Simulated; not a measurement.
Results of a calculation; reference values are marked as such.
Np III, configuration [Rn] 5f5 (the NIST ground configuration). Code: a radial shooting solver on a logarithmic mesh with Libxc functionals. Model: Dirac Kohn-Sham, PBE, spin-unpolarised, spherical densities, point nucleus; open shells fill j = l - 1/2 first.

Normalised radial functions P(r) = r R(r) (large component), r in bohr:

r            5p3/2
0.0009779   0.0030
0.001129    0.0039
0.001315    0.0052
0.001518    0.0067
0.001768    0.0088
0.002041    0.0114
0.002377    0.0150
0.002745    0.0193
0.003195    0.0251
0.00369     0.0321
0.004296    0.0415
0.004961    0.0527
0.005776    0.0675
0.00667     0.0847
0.007765    0.1068
0.008968    0.1320
0.01044     0.1632
0.01206     0.1972
0.01392     0.2350
0.01621     0.2778
0.01872     0.3188
0.02179     0.3589
0.02517     0.3888
0.0293      0.4050
0.03384     0.3980
0.0394      0.3584
0.0455      0.2834
0.05297     0.1615
0.06117     0.0089
0.07121    -0.1773
0.08224    -0.3526
0.09574    -0.4986
0.1106     -0.5593
0.1287     -0.5036
0.1487     -0.3218
0.1731     -0.0139
0.1999      0.3284
0.2327      0.6436
0.2687      0.7965
0.3103      0.7342
0.3613      0.4187
0.4172     -0.0585
0.4857     -0.6225
0.561      -1.0747
0.6531     -1.3474
0.7542     -1.3698
0.878      -1.1832
1.014      -0.8962
1.18       -0.5803
1.363      -0.3359
1.587      -0.1623
1.833      -0.0699
2.134      -0.0240
2.464      -0.0072
2.869      -0.0016
3.313      -0.0003
3.857      0.0000
4.455      0.0000
5.186      0.0000
5.989      0.0000

5p3/2: eigenvalue -210.34 eV, 3 radial nodes at r = 0.0616, 0.174, 0.411 bohr, <r> = 0.759 bohr, 90 % of the charge inside 1.08 bohr.

Cost: the calculation behind this took 0.29 s on one thread (processor not recorded).
